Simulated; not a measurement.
The radon ion Rn2+, configuration [Hg] 6p4 (the NIST ground configuration). Method: Dirac Kohn-Sham, BLYP, spin-unpolarised, spherical densities, finite nucleus; open shells are shared between the two j in proportion to 2j + 1; Fermi nuclear charge, rms radius 5.6915 fm; computed with a radial shooting solver on a logarithmic mesh with Libxc functionals.

Radial electron density D(r) = 4 pi r^2 rho(r):

| r (bohr) | D(r) (e/bohr) |
|---|---|
| 0.002445 | 50.79 |
| 0.002869 | 60.58 |
| 0.003367 | 71.35 |
| 0.003951 | 82.81 |
| 0.004637 | 94.47 |
| 0.005398 | 105.2 |
| 0.006334 | 115.2 |
| 0.007433 | 123.0 |
| 0.008723 | 127.8 |
| 0.01024 | 129.0 |
| 0.01201 | 126.7 |
| 0.0141 | 121.9 |
| 0.01654 | 116.7 |
| 0.01941 | 113.7 |
| 0.0226 | 115.6 |
| 0.02652 | 123.8 |
| 0.03112 | 137.5 |
| 0.03652 | 152.3 |
| 0.04286 | 162.3 |
| 0.0503 | 162.1 |
| 0.05903 | 151.7 |
| 0.06927 | 137.7 |
| 0.08129 | 130.5 |
| 0.09463 | 135.8 |
| 0.111 | 149.2 |
| 0.1303 | 156.1 |
| 0.1529 | 144.1 |
| 0.1795 | 117.5 |
| 0.2106 | 95.50 |
| 0.2471 | 92.98 |
| 0.29 | 103.8 |
| 0.3403 | 107.4 |
| 0.3962 | 93.25 |
| 0.465 | 67.29 |
| 0.5456 | 45.45 |
| 0.6403 | 34.84 |
| 0.7514 | 30.92 |
| 0.8818 | 26.76 |
| 1.035 | 20.42 |
| 1.214 | 13.99 |
| 1.425 | 9.378 |
| 1.659 | 6.712 |
| 1.947 | 4.842 |
| 2.285 | 3.287 |
| 2.681 | 1.944 |
| 3.146 | 0.9568 |
| 3.692 | 0.3791 |
| 4.333 | 0.1166 |
| 5.085 | 0.02640 |
| 5.967 | 0.004173 |
| 6.946 | 0.0004960 |

D(r) has 4 maxima, at r = 0.00999, 0.0464, 0.128, 0.324 bohr, and minima at 0.0199, 0.0819, 0.232 bohr, inside which lie 2.05, 10.96, 30.09 electrons.

Run time: the calculation behind this took 0.16 s on one thread (processor not recorded).
